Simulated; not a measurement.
`C#CCCCCCCC` + H₂S → `CCCCS` + `C#CCCC`  (substitution at a C–C bond)

Program: an electronic-structure code. Geometries: PBE0-D4/def2-TZVP. ΔE: electronic, gas phase. CBS: MP2 limit from def2 TZ/QZ plus the TZ coupled-cluster correction, frozen cores. This one scheme is used for every species. DFT in def2-TZVPP. B3LYP here is the variant with VWN-RPA as its local correlation; programs differ in this. Each species was taken in one conformer, which may not be the lowest.

`C#CCCCCCCC`:

```xyz
25

C     1.033    3.053    3.302
C     0.324    2.336    2.650
C    -0.517    1.444    1.871
C    -0.089   -0.020    1.984
C    -1.012   -0.974    1.238
C    -1.130   -0.732   -0.263
C     0.185   -0.821   -1.019
C     0.020   -0.668   -2.522
C     1.335   -0.754   -3.277
H     1.658    3.693    3.878
H    -0.495    1.765    0.825
H    -1.556    1.550    2.203
H    -0.065   -0.295    3.043
H     0.939   -0.117    1.623
H    -0.655   -1.997    1.404
H    -2.011   -0.926    1.686
H    -1.829   -1.467   -0.678
H    -1.590    0.246   -0.451
H     0.664   -1.784   -0.802
H     0.880   -0.053   -0.660
H    -0.465    0.292   -2.735
H    -0.667   -1.440   -2.889
H     1.824   -1.717   -3.106
H     1.190   -0.641   -4.353
H     2.027    0.028   -2.951
```

H₂S:

Z-matrix (Å, degrees):
```
S
H 1 1.341
H 1 1.341 2 92.3
```

`CCCCS`:

Cartesian coordinates in Å:
```
C 1.356 -0.400 -1.661
C 0.813 0.408 -0.495
C -0.440 -0.205 0.111
C -0.974 0.598 1.280
S -2.507 -0.048 1.995
H 1.616 -1.415 -1.349
H 2.253 0.058 -2.083
H 0.616 -0.481 -2.461
H 1.584 0.501 0.280
H 0.592 1.430 -0.826
H -0.221 -1.227 0.445
H -1.221 -0.294 -0.650
H -1.231 1.613 0.962
H -0.223 0.696 2.068
H -2.012 -1.234 2.385
```

`C#CCCC`:

```xyz
13

C    -1.251    0.842    2.615
C    -0.664    0.257    1.747
C     0.038   -0.427    0.675
C     0.005    0.337   -0.649
C     0.745   -0.400   -1.749
H    -1.770    1.356    3.389
H    -0.400   -1.422    0.537
H     1.079   -0.592    0.977
H     0.440    1.328   -0.497
H    -1.038    0.500   -0.937
H     0.714    0.155   -2.689
H     1.797   -0.550   -1.488
H     0.307   -1.385   -1.931
```

```tsv
level	ΔE (kJ/mol)	difference from CCSD(T)/CBS
B3LYP-D4	2.6	-4.0
ωB97M-V	6.2	-0.4
B2PLYP	-0.3	-6.9
revPBE	-9.8	-16.4
B3LYP	-4.9	-11.5
r2SCANh	0.6	-6.0
HF/def2-SVP	6.3	-0.3
SCS-MP2/def2-TZVPP	5.5	-1.1
CCSD(T)/def2-TZVPP	9.2	2.6
SCS-MP2/def2-QZVPP	4.0	-2.6
CCSD(T)/CBS	6.6	0
```

Largest T1 diagnostic among the species: 0.010.

The D4 term adds +7.4 kJ/mol with B3LYP and +5.0 kJ/mol with PBE0; it sums over pairs of atoms, weighted by their polarisabilities, and B3LYP, whose exchange is more repulsive, gets the larger term. Leaving LDA and LC-ωPBE aside and taking each functional with its dispersion term where it has one, the values spread over 6.6 kJ/mol, from B2PLYP to ωB97M-V. LDA lies +13.1 kJ/mol from PBE without D4.

CCSD(T)/CBS has its own doubt, a few kJ/mol and more with outer-core shells, so smaller differences from it don't rank the levels.

Wall times of runs on species here (3 to 25 atoms): LC-wPBE/def2-TZVPP single point (2 runs), 2.5 to 4.7 s each on 4 threads, plus one NVIDIA H100 GPU for one of the runs; CCSD(T)/def2-SVP single point (4 runs), 0.15 to 12 s each on 2 to 4 threads, plus one NVIDIA H100 GPU for one of the runs; CCSD(T)/def2-QZVPP single point, 8 s on 2 threads; B97M-V/def2-TZVPP single point (4 runs), 0.55 to 15 s each on 2 to 4 threads, plus one NVIDIA H100 GPU for one of the runs; MP2/def2-QZVPP single point (3 runs), 14 to 45 s each on 4 threads, plus one NVIDIA H100 GPU for one of the runs; PBE0-D4/def2-TZVP vibrational analysis (3 runs), 2.9 s to 4.7 min each on 2 to 4 threads. They ran on AMD EPYC 7R13 or Arm Neoverse V1 (where recorded). Some hosts and some GPUs were shared with other jobs. The program was a development build.
